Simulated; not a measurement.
Values are calculated unless marked as measured or tabulated.
Species: Es27+. Configuration: [Xe] 4f14 5d4 (the NIST ground configuration). Code: a radial shooting solver on a logarithmic mesh with Libxc functionals. Model: Dirac Kohn-Sham, PBE, spin-unpolarised, spherical densities, finite nucleus; open shells fill j = l - 1/2 first; Fermi nuclear charge, rms radius 5.85 fm (estimated from 0.836 A^(1/3) + 0.57 fm).

Normalised radial functions P(r) = r R(r) (large component), r in bohr:

| r | 4f5/2 |
|---|---|
| 0.0006681 | 0.0000 |
| 0.0007654 | 0.0000 |
| 0.0008839 | 0.0000 |
| 0.001013 | 0.0000 |
| 0.00116 | 0.0000 |
| 0.001329 | 0.0000 |
| 0.001523 | 0.0000 |
| 0.001745 | 0.0000 |
| 0.002015 | 0.0000 |
| 0.002309 | 0.0000 |
| 0.002645 | 0.0000 |
| 0.00303 | 0.0000 |
| 0.003472 | 0.0000 |
| 0.003977 | 0.0000 |
| 0.004593 | 0.0000 |
| 0.005263 | 0.0001 |
| 0.006029 | 0.0001 |
| 0.006908 | 0.0002 |
| 0.007914 | 0.0003 |
| 0.009067 | 0.0005 |
| 0.01039 | 0.0008 |
| 0.012 | 0.0013 |
| 0.01374 | 0.0021 |
| 0.01575 | 0.0034 |
| 0.01804 | 0.0054 |
| 0.02067 | 0.0085 |
| 0.02368 | 0.0133 |
| 0.02735 | 0.0212 |
| 0.03133 | 0.0326 |
| 0.0359 | 0.0497 |
| 0.04113 | 0.0748 |
| 0.04712 | 0.1112 |
| 0.05398 | 0.1627 |
| 0.06234 | 0.2388 |
| 0.07142 | 0.3363 |
| 0.08183 | 0.4633 |
| 0.09375 | 0.6226 |
| 0.1074 | 0.8141 |
| 0.1231 | 1.0324 |
| 0.1421 | 1.2799 |
| 0.1628 | 1.5094 |
| 0.1865 | 1.7096 |
| 0.2137 | 1.8531 |
| 0.2448 | 1.9145 |
| 0.2805 | 1.8774 |
| 0.3214 | 1.7397 |
| 0.3712 | 1.5008 |
| 0.4252 | 1.2175 |
| 0.4872 | 0.9165 |
| 0.5582 | 0.6346 |
| 0.6395 | 0.3995 |
| 0.7326 | 0.2255 |
| 0.8461 | 0.1073 |
| 0.9694 | 0.0459 |
| 1.111 | 0.0166 |
| 1.272 | 0.0050 |
| 1.458 | 0.0012 |
| 1.67 | 0.0002 |
| 1.929 | 0.0000 |
| 2.21 | 0.0000 |
| 2.532 | 0.0000 |
| 2.9 | 0.0000 |

4f5/2: eigenvalue -1250.6 eV, 0 radial nodes, <r> = 0.302 bohr, 90 % of the charge inside 0.463 bohr.

Run time: the calculation behind this needed 0.17 s (wall time) on one thread (processor not recorded).
